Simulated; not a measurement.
The numbers below are computed, except where a source is named.
Mc, 115 electrons, occupied as [Rn] 5f14 6d10 7s2 7p3 (a chosen configuration; the ground configuration is not known). Code: a radial shooting solver on a logarithmic mesh with Libxc functionals. Model: scalar-relativistic Kohn-Sham, PBEsol, spin-polarised, spherical densities, finite nucleus; open shells are filled with parallel spins first; Fermi nuclear charge, rms radius 6.1 fm (estimated from 0.836 A^(1/3) + 0.57 fm); hard spherical wall at 7 bohr.

Unscreened Slater integrals over Kohn-Sham orbitals (eV). They are taken over the spin-up orbitals. Empty in this configuration: 7d.

F0(7p,7p): 7.9748
F2(7p,7p): 4.3948
F0(7p,7s): 9.1909
G1(7p,7s): 4.4215
F0(7p,6d): 9.7141
F2(7p,6d): 3.2231
G1(7p,6d): 1.4107
G3(7p,6d): 1.1208
F0(7p,6p): 10.012
F2(7p,6p): 2.2576
G0(7p,6p): 0.32214
G2(7p,6p): 0.44954
F0(7p,7d): 6.5679
F2(7p,7d): 3.2566
G1(7p,7d): 3.2113
G3(7p,7d): 2.1215
F0(7s,7s): 11.808
F0(7s,6d): 13.385
G2(7s,6d): 4.4876
F0(7s,6p): 14.284
G1(7s,6p): 1.7229
F0(7s,7d): 7.0040
G2(7s,7d): 0.70687
F0(6d,6d): 16.600
F2(6d,6d): 8.8630
F4(6d,6d): 5.9753
F0(6d,6p): 18.847
F2(6d,6p): 9.4103
G1(6d,6p): 10.669
G3(6d,6p): 6.7565
F0(6d,7d): 7.2319
F2(6d,7d): 1.5546
F4(6d,7d): 0.64979
G0(6d,7d): 0.31827
G2(6d,7d): 0.41022
G4(6d,7d): 0.33920
F0(6p,6p): 22.700
F2(6p,6p): 12.453
F0(6p,7d): 7.3935
F2(6p,7d): 1.1318
G1(6p,7d): 0.58413
G3(6p,7d): 0.40430
F0(7d,7d): 5.9360
F2(7d,7d): 3.5466
F4(7d,7d): 2.5126

Derived for the open shells (J is the average intra-shell exchange parameter used in DFT+U). 7p: J = F2/5 = 0.8790 eV.

The run behind this took 0.77 s on one thread (processor not recorded).
